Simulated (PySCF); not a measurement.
A mixed set of molecules.

All values: PBE0/def2-SVPD (PySCF) at GFN2-xTB geometries, gas phase, one conformer each. Core orbitals are frozen in the response; Δα² is half the sum of the squared differences of the principal polarisabilities.

Question: Rank by polarisability anisotropy Δα, highest first.
A. `[CH2:1]=[N:2][c:3]1[cH:4][cH:5][c:6]([OH:7])[cH:8][cH:9]1` with C1–N2–C3–C4 -42°, C5–C6–O7–H -179°
B. `[CH2:1]1[CH2:2][CH2:3][CH2:4][PH:5][CH2:6][CH2:7]1` with C7–C1–C2–C3 -101°, C1–C2–C3–C4 54°, C2–C3–C4–P5 36°, C3–C4–P5–C6 -89°
C. `[H]/[N:1]=[CH:2]\[CH:3]=[CH:4]/[c:5]1[cH:6][cH:7][cH:8][o:9]1` with N1–C2–C3–C4 180°, C3–C4–C5–C6 180°
D. `[O:1]=[c:2]1[c:3]([Cl:4])[c:5]1[O:6][C:7]([F:8])([F:9])[F:10]` with C3–C5–O6–C7 180°
E. `[CH2:1]=[C:2]1[CH:3]=[CH:4][CH:5]=[C:6]1[NH:7][CH:8]=[O:9]` with C5–C6–N7–C8 0°, C6–N7–C8–O9 0°
F. `[N:1]#[C:2][C@@H:3]1[CH2:4][CH:5]=[CH:6][C:7](=[O:8])[CH2:9]1` with C2–C3–C4–C5 -172°, C3–C4–C5–C6 21°, C5–C6–C7–O8 -176°, C6–C7–C9–C3 -36°

Answer: C (15.31 Å³), A (11.40 Å³), E (9.65 Å³), F (6.24 Å³), D (5.87 Å³), B (2.68 Å³).

Question: Rank by dipole moment, lowest first.
A. `[CH2:1]1[CH2:2][CH2:3][CH2:4][PH:5][CH2:6][CH2:7]1` with C7–C1–C2–C3 -101°, C1–C2–C3–C4 54°, C2–C3–C4–P5 36°, C3–C4–P5–C6 -89°
B. `[H]/[N:1]=[CH:2]\[CH:3]=[CH:4]/[c:5]1[cH:6][cH:7][cH:8][o:9]1` with N1–C2–C3–C4 180°, C3–C4–C5–C6 180°
C. `[CH2:1]=[N:2][c:3]1[cH:4][cH:5][c:6]([OH:7])[cH:8][cH:9]1` with C1–N2–C3–C4 -42°, C5–C6–O7–H -179°
D. `[O:1]=[c:2]1[c:3]([Cl:4])[c:5]1[O:6][C:7]([F:8])([F:9])[F:10]` with C3–C5–O6–C7 180°
E. `[N:1]#[C:2][C@@H:3]1[CH2:4][CH:5]=[CH:6][C:7](=[O:8])[CH2:9]1` with C2–C3–C4–C5 -172°, C3–C4–C5–C6 21°, C5–C6–C7–O8 -176°, C6–C7–C9–C3 -36°
F. `[CH2:1]=[CH:2][CH:3]=[C:4]=[C:5]=[CH:6][C:7]([NH2:8])=[O:9]` with C1–C2–C3–C4 180°, C5–C6–C7–N8 0°, C6–C7–N8–H 1° and 180°

Answer: C (0.99 D), A (1.36 D), D (3.02 D), B (3.80 D), E (4.02 D), F (5.42 D).

All values together:

```json
{"SMILES": "[H]/N=C\\C=C/c1ccco1", "formula": "C7H7NO", "μ (D)": "3.80", "HOMO (eV)": "-6.40", "LUMO (eV)": "-1.88", "α (Å³)": "15.67", "Δα (Å³)": "15.31", "electrons": "64", "α per electron (Å³)": "0.245"}
{"SMILES": "C=CC=C=C=CC(N)=O", "formula": "C7H7NO", "μ (D)": "5.42", "HOMO (eV)": "-6.91", "LUMO (eV)": "-2.76", "α (Å³)": "18.78", "Δα (Å³)": "25.88", "electrons": "64", "α per electron (Å³)": "0.293"}
{"SMILES": "C=C1C=CC=C1NC=O", "formula": "C7H7NO", "μ (D)": "4.15", "HOMO (eV)": "-5.99", "LUMO (eV)": "-2.21", "α (Å³)": "14.34", "Δα (Å³)": "9.65", "electrons": "64", "α per electron (Å³)": "0.224"}
{"SMILES": "C=Nc1ccc(O)cc1", "formula": "C7H7NO", "μ (D)": "0.99", "HOMO (eV)": "-6.18", "LUMO (eV)": "-1.06", "α (Å³)": "14.41", "Δα (Å³)": "11.40", "electrons": "64", "α per electron (Å³)": "0.225"}
{"SMILES": "O=c1c(Cl)c1OC(F)(F)F", "formula": "C4ClF3O2", "μ (D)": "3.02", "HOMO (eV)": "-8.13", "LUMO (eV)": "-1.38", "α (Å³)": "10.43", "Δα (Å³)": "5.87", "electrons": "84", "α per electron (Å³)": "0.124"}
{"SMILES": "N#C[C@@H]1CC=CC(=O)C1", "formula": "C7H7NO", "μ (D)": "4.02", "HOMO (eV)": "-7.73", "LUMO (eV)": "-2.12", "α (Å³)": "12.52", "Δα (Å³)": "6.24", "electrons": "64", "α per electron (Å³)": "0.196"}
{"SMILES": "C1CCCPCC1", "formula": "C6H13P", "μ (D)": "1.36", "HOMO (eV)": "-6.64", "LUMO (eV)": "0.58", "α (Å³)": "13.89", "Δα (Å³)": "2.68", "electrons": "64", "α per electron (Å³)": "0.217"}
```

Conformers: `[H]/[N:1]=[CH:2]\[CH:3]=[CH:4]/[c:5]1[cH:6][cH:7][cH:8][o:9]1` with N1–C2–C3–C4 180°, C3–C4–C5–C6 180°; `[CH2:1]=[CH:2][CH:3]=[C:4]=[C:5]=[CH:6][C:7]([NH2:8])=[O:9]` with C1–C2–C3–C4 180°, C5–C6–C7–N8 0°, C6–C7–N8–H 1° and 180°; `[CH2:1]=[C:2]1[CH:3]=[CH:4][CH:5]=[C:6]1[NH:7][CH:8]=[O:9]` with C5–C6–N7–C8 0°, C6–N7–C8–O9 0°; `[CH2:1]=[N:2][c:3]1[cH:4][cH:5][c:6]([OH:7])[cH:8][cH:9]1` with C1–N2–C3–C4 -42°, C5–C6–O7–H -179°; `[O:1]=[c:2]1[c:3]([Cl:4])[c:5]1[O:6][C:7]([F:8])([F:9])[F:10]` with C3–C5–O6–C7 180°; `[N:1]#[C:2][C@@H:3]1[CH2:4][CH:5]=[CH:6][C:7](=[O:8])[CH2:9]1` with C2–C3–C4–C5 -172°, C3–C4–C5–C6 21°, C5–C6–C7–O8 -176°, C6–C7–C9–C3 -36°; `[CH2:1]1[CH2:2][CH2:3][CH2:4][PH:5][CH2:6][CH2:7]1` with C7–C1–C2–C3 -101°, C1–C2–C3–C4 54°, C2–C3–C4–P5 36°, C3–C4–P5–C6 -89°.

How closely does the mean polarisability follow the number of electrons in this set?

The correlation coefficient is -0.66; α per electron runs from 0.124 to 0.293 Å³.

Run times: 7 timed runs behind this (TDDFT PBE0/def2-SVPD; inputs of 10 to 20 atoms) took 40 to 69 s of wall time each (median 50 s), on one thread of various Arm Neoverse and Intel Xeon processors. The hosts were shared with other jobs.
